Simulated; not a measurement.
Task: Species: Lv38+. Configuration: [Xe] 4f14 5d(3/2: 4, 5/2: 5) 5f(5/2: 1, 7/2: 0) (not the ground configuration). Method: Dirac Kohn-Sham, relativistic LDA (MacDonald-Vosko exchange, VWN5 correlation), spin-unpolarised, spherical densities, finite nucleus; Fermi nuclear charge, rms radius 6.12 fm (estimated from 0.836 A^(1/3) + 0.57 fm); computed with a radial shooting solver on a logarithmic mesh with Libxc functionals. Some entries of the table are withheld. Estimate them.

orbital,occ.,eigenvalue (eV),r(max) (bohr),<r> (bohr)
1s1/2,2,-210214.4,0.004810,0.009219
2s1/2,2,-44473.68,(1),0.03774
2p1/2,2,-43516.61,0.02056,0.02890
2p3/2,4,-30481.80,0.03328,0.04296
3s1/2,2,-12930.05,0.09403,0.1005
3p1/2,2,-12437.25,0.08499,0.09243
3p3/2,4,-9253.467,0.1094,0.1174
3d3/2,4,-8462.212,0.08235,0.09975
3d5/2,6,-7939.532,0.08821,0.1064
4s1/2,2,-4601.298,0.2079,0.2148
4p1/2,2,-4353.415,0.2016,0.2095
4p3/2,4,-3421.595,0.2456,0.2539
4d3/2,4,-3032.523,0.2311,0.2441
4d5/2,6,-2885.814,0.2420,0.2555
4f5/2,6,-2377.987,0.1956,0.2331
4f7/2,8,-2333.418,0.2001,0.2383
5s1/2,2,(2),0.4064,0.4109
5p1/2,2,-1929.884,0.4072,0.4133
5p3/2,4,-1625.200,0.4810,0.4841
5d3/2,4,-1448.874,0.4870,0.4940
5d5/2,5,-1401.577,0.5052,0.5112
5f5/2,1,-1183.457,0.5085,(3)
5f7/2,0,-1170.152,0.5163,(4)

Result: 
(1) 2s1/2 r(max) (bohr): 0.03246
(2) 5s1/2 eigenvalue (eV): -2046.475
(3) 5f5/2 <r> (bohr): 0.5245
(4) 5f7/2 <r> (bohr): 0.5318

The calculation behind this took 0.21 s of wall time on one thread (processor not recorded).
